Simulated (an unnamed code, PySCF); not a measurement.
In(H)(F)2(AsH3) (AsF2H4In), SMILES [AsH3].[F][InH][F] (of its parts, which are bonded in the computed structure), neutral, multiplicity 1. Atoms are numbered in the order given.

```xyz
8

In     0.5021     0.9330     0.2739
H      2.1048     1.2708    -0.2039
F     -0.0948     0.7719     2.1453
F     -1.0999     1.3125    -0.8422
As    -0.5534    -1.6418    -0.5196
H     -0.8120    -1.7856    -2.0039
H     -1.9932    -1.6930    -0.0645
H     -0.2025    -3.0942    -0.2410
```
Charge 0, spin multiplicity 1.

Geometry: B3LYP-D3(BJ)/def2-SVP. The structure was generated by enumeration; whether it is a known compound was not checked. The def2 effective core potentials stand for the cores of In; spin–orbit coupling is left out.

Two levels are set side by side: PBE-D3(BJ)/def2-SVP (unnamed code) and B3LYP-D3(BJ)/def2-SVP (unnamed code). Each level has its own optimised geometry; the coordinates shown are those of the second. Frequencies come from the Hessian of PySCF at each geometry. Differences are taken from unrounded values.

```csv
quantity,B3LYP-D3(BJ),PBE-D3(BJ),PBE-D3(BJ) minus B3LYP-D3(BJ)
mean bond length (Å),1.872,1.880,0.008
bond In1–F3 (Å),1.971,1.982,0.012
bond In1–F4 (Å),1.989,2.008,0.019
bond In1–As5 (Å),2.894,2.878,-0.016
bond In1–H2 (Å),1.706,1.715,0.009
bond As5–H6 (Å),1.513,1.523,0.009
bond As5–H7 (Å),1.511,1.520,0.009
bond As5–H8 (Å),1.520,1.533,0.013
highest harmonic wavenumber (cm⁻¹),2291,2243,-48
mean harmonic wavenumber (cm⁻¹),815,793,-22
zero-point energy (kcal/mol),20.98,20.41,-0.57
```

Exact exchange shortens and stiffens bonds; PBE has none. Differences between two approximate levels are no errors against the true value.
